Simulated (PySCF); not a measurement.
In(F)(Cl)2(OH2) (Cl2FH2InO), SMILES O.[F][In]([Cl])[Cl] (of its parts, which are bonded in the computed structure), neutral, multiplicity 1.

The structure is a stationary point at PBE0-D3(BJ)/def2-SVP. The structure was generated by enumeration; whether it is a known compound was not checked. The def2 effective core potentials stand for the cores of In; spin–orbit coupling is left out.

Calculation: IEF-PCM-B3LYP/def2-SVP (PySCF 2.14.0).

The values are the electrostatic part of the solvation free energy, E(continuum) − E(gas) at the gas-phase geometry, in a cavity of scaled van der Waals radii (PySCF's table); cavitation and dispersion terms are not included. A continuum can't describe solvent molecules that bind to the metal. In vacuum the orbital gap is 6.17 eV. The dipole moment in vacuum is 3.35 D.

Question: Estimate the values in water (ε = 78.36), ethanol (ε = 24.85), diethylether (ε = 4.24). (Estimate from the structure and the level; the computed values follow.)

Answer: 
```json
[
 {"solvent": "water", "ε": "78.36", "ΔG(elec) (kcal/mol)": "-12.3", "dipole (D)": "4.04", "gap (eV)": "6.38"},
 {"solvent": "ethanol", "ε": "24.85", "ΔG(elec) (kcal/mol)": "-11.8", "dipole (D)": "4.01", "gap (eV)": "6.37"},
 {"solvent": "diethylether", "ε": "4.24", "ΔG(elec) (kcal/mol)": "-8.4", "dipole (D)": "3.82", "gap (eV)": "6.32"}
]
```
